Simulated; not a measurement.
The gradient vanishes at this geometry of FH5O2Si2 (point group Cs).

```xyz
10

F     -0.9650     0.1821    -2.0648
O     -1.4006     1.5014     0.0900
Si     1.5191    -0.1257     0.0471
O     -1.6246    -1.2579    -0.0486
Si    -0.7633     0.0859    -0.4766
H     -1.2752     1.7156     1.0262
H      2.2950     1.0619    -0.4253
H      2.0976    -1.3696    -0.5474
H      1.6599    -0.2120     1.5388
H     -1.5430    -1.5815     0.8606
```
Charge 0, spin multiplicity 1.

Minimum or saddle, according to PBE/def2-TZVP, restricted as run?

First-order saddle, 174i cm⁻¹. Modes (cm⁻¹): 174i, 81, 132, 142, 194, 285, 291, 311, 462, 492, 497, 742, 762, 782, 859, 898, 899, 921, 935, 2140, 2167, 2178, 3780, 3782. The lowest imaginary mode moves mainly H10, H6. Stepping along it and relaxing lowers the energy by 2.90 kcal/mol: the bonds are kept (that point against this one: another conformation, F–Si–O–H torsions 38/79° against 172°), and the point group is then C1 (minimum). Another start of this set ends 18.9 kcal/mol lower than the final point (O[SiH2]O[SiH2]F; C1).
